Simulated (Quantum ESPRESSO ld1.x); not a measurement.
Species: At36+. Configuration: [Kr] 4d10 4f3. All-electron calculation, scalar-relativistic Kohn-Sham, LDA (Slater exchange, VWN5 correlation), spin-polarised, spherical densities, point nucleus; open shells are filled with parallel spins first. Program: ld1.x of Quantum ESPRESSO 7.5.

X-ray form factor f0, the Fourier transform of the density (f0(0) = 49):

sin(theta)/lambda (1/angstrom),f0 (electrons)
0.05,48.932
0.1,48.730
0.15,48.395
0.2,47.933
0.25,47.349
0.3,46.650
0.4,44.942
0.5,42.889
0.6,40.582
0.8,35.578
1,30.620
1.25,25.225
1.5,21.101
2,16.160

Cost: the run behind this needed 1 s of wall time on one thread (processor not recorded).
